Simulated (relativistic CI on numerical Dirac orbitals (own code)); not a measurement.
# One change at a time: Og⁷⁶⁺

Base calculation: Dirac-Coulomb-Breit CI, orbitals from a KLI potential per configuration, a model potential for QED, unscaled Slater integrals.

Configuration list (outside the closed core [Ar] 3d10): 4s2 4p6 4d6, 4s2 4p6 4d5 4f, 4s2 4p5 4d7, 4s2 4p4 4d8, 4s 4p6 4d7, 4s 4p6 4d6 4f, 4s2 4p6 4d5 5s, 4p6 4d8, 4s2 4p6 4d5 5p, 4s2 4p6 4d4 5s2, 4s2 4p6 4d5 5d, 4s2 4p4 4d7 5s, 4s2 4p6 4d5 6s, 4s 4p6 4d6 5s, 4s 4p6 4d5 5s2, 4p6 4d7 5s. Levels of other configurations are missing.

The lowest level and the first level of each name with at least 55 % of one term (blank where a level has no safe partner in the second run):

```tsv
Level	Base (eV)	Shift (eV)
4s2 4p6 4d6 3F_4	0.000	0.000
4s2 4p6 4d6 3P_0	21.700	+1.365
4s2 4p6 4d6 3G_5	202.805	-0.700
4s2 4p6 4d6 3H_6	203.185	-0.901
4s2 4p6 4d6 3P_1	220.461	+0.410
4s2 4p6 4d6 3F_3	221.346	+0.285
4s2 4p6 4d6 5D_2	395.804	-0.495
4s2 4p6 4d6 5D_0	397.296	-0.317
4s2 4p6 4d6 3H_5	404.118	-0.891
4s2 4p6 4d6 1I_6	406.893	-1.058
4s2 4p6 4d6 1S_0	451.993	+1.267
4s2 4p5 4d7 3P°_0	553.133
```

At this charge energies of transitions that change n are usually good to better than 1 %, and those within a shell (Δn = 0) to a few per cent.

Question: One thing was changed in a second run, which moved the levels as shown. Which?
A. QED terms removed
B. only the first configuration
C. Breit term removed

Answer: B. Only the first configuration. With fewer configurations the levels that remain lose their mixing partners.

LS names give the leading component of a level, which can be under half, so a name can repeat, a term be missing and a line seem to break the LS rules.

Of two timed runs behind this, the shorter took 0.07 s of wall time and the longer 3.5 s, on one thread (processor not recorded).
